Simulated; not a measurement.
Neutral roentgenium, configuration [Rn] 5f13.5 6d10 7s1.5 (fractional occupations, a model configuration).

All-electron calculation, Dirac Kohn-Sham, BLYP, spin-unpolarised, spherical densities, finite nucleus; open shells fill j = l - 1/2 first; Fermi nuclear charge, rms radius 6.05 fm (estimated from 0.836 A^(1/3) + 0.57 fm). Program: a radial shooting solver on a logarithmic mesh with Libxc functionals.

Energy parts (eV):
| part | energy |
|---|---|
| total | -1257116.46 |
| kinetic | 1775895.07 |
| electron-nucleus | -3464003.73 |
| Hartree | 449817.60 |
| exchange-correlation | -18825.41 |

Orbitals (lengths in bohr, moments of r in powers of bohr; r(90%) holds 90 % of the orbital's charge):
| orbital | occ. | eigenvalue (eV) | r(90%) | <1/r> |
|---|---|---|---|---|
| 1s1/2 | 2 | -186729.5 | 0.0190 | 181.6 |
| 2s1/2 | 2 | -37762.86 | 0.0662 | 48.51 |
| 2p1/2 | 2 | -36803.70 | 0.0559 | 49.16 |
| 2p3/2 | 4 | -26502.79 | 0.0735 | 28.44 |
| 3s1/2 | 2 | -10085.40 | 0.162 | 17.03 |
| 3p1/2 | 2 | -9610.187 | 0.154 | 17.09 |
| 3p3/2 | 4 | -7126.074 | 0.186 | 11.58 |
| 3d3/2 | 4 | -6373.210 | 0.165 | 11.48 |
| 3d5/2 | 6 | -5943.667 | 0.173 | 10.64 |
| 4s1/2 | 2 | -2860.436 | 0.334 | 7.247 |
| 4p1/2 | 2 | -2627.348 | 0.332 | 7.178 |
| 4p3/2 | 4 | -1922.654 | 0.391 | 5.302 |
| 4d3/2 | 4 | -1557.827 | 0.388 | 5.135 |
| 4d5/2 | 6 | -1442.858 | 0.404 | 4.837 |
| 4f5/2 | 6 | -963.7681 | 0.387 | 4.622 |
| 4f7/2 | 8 | -930.0846 | 0.394 | 4.511 |
| 5s1/2 | 2 | -731.7675 | 0.650 | 3.343 |
| 5p1/2 | 2 | -627.9560 | 0.666 | 3.244 |
| 5p3/2 | 4 | -427.6555 | 0.785 | 2.517 |
| 5d3/2 | 4 | -275.8409 | 0.847 | 2.313 |
| 5d5/2 | 6 | -247.2657 | 0.884 | 2.190 |
| 5f5/2 | 6 | -69.1758 | 1.09 | 1.811 |
| 5f7/2 | 7.5 | -63.2766 | 1.11 | 1.764 |
| 6s1/2 | 2 | -127.4754 | 1.34 | 1.478 |
| 6p1/2 | 2 | -90.5648 | 1.45 | 1.366 |
| 6p3/2 | 4 | -49.8085 | 1.80 | 1.047 |
| 6d3/2 | 4 | -9.0120 | 2.63 | 0.7608 |
| 6d5/2 | 6 | -6.1112 | 2.94 | 0.6919 |
| 7s1/2 | 1.5 | -8.6250 | 3.78 | 0.5034 |

The highest occupied level is 6d5/2 at -6.111 eV. The density falls to 0.001 e/bohr^3 at r = 4.38 bohr. The electron density at the nucleus is 3.2e+07 e/bohr^3. Summed over all electrons, <r^2> = 79.64 bohr^2, which gives a Langevin (diamagnetic) susceptibility term of -63.1 x 10^-6 cm^3/mol.

Time and hardware: the calculation behind this took 0.23 s of wall time on one thread (processor not recorded).
